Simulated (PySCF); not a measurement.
The multiplicity was assumed; other spin states weren't computed. def2 core potentials replace the inner electrons of Mo.

Excitations are Tamm–Dancoff values on a coarser integration grid. The basis has no diffuse functions, so Rydberg states are missing or too high.

**Cl2H9MoN3O (charge 0, multiplicity 1)**

These are PBE-D3(BJ)/def2-TZVP // PBE-D3(BJ)/def2-SVP (PySCF) values and carry that method's errors.

```json
{
  "HOMO": "-3.26 eV",
  "dipole_moment": "5.46 D",
  "LUMO": "-1.91 eV",
  "HOMO–LUMO gap": "1.34 eV",
  "S1 excitation (TDA)": "1.67 eV",
  "S1 oscillator strength": "0.001",
  "T1 excitation (TDA)": "0.92 eV",
  "S1–T1 gap (TDA)": "0.75 eV",
  "charge on the central atom (Mulliken)": "0.82 e",
  "total_energy": "-33558.99 eV",
  "cost": "very roughly 40 core-minutes"
}
```

```xyz
16

Mo     0.4164     0.0156     0.3744
O      0.2299     0.0806     2.0481
Cl    -0.1927    -0.0846    -2.1526
Cl     2.7811     0.0046    -0.0546
N     -1.8759     0.0071     0.2905
H     -2.3482     0.8443     0.6594
H     -2.0328    -0.0327    -0.7325
H     -2.3444    -0.8015     0.7226
N      0.6164     2.1653    -0.1393
H      1.6304     2.3784    -0.1454
H      0.2818     2.2547    -1.1124
H      0.1363     2.8637     0.4432
N      0.6251    -2.1668     0.0300
H      0.2977    -2.3278    -0.9363
H      1.6388    -2.3796     0.0471
H      0.1402    -2.8210     0.6578
```
Charge 0, spin multiplicity 1.
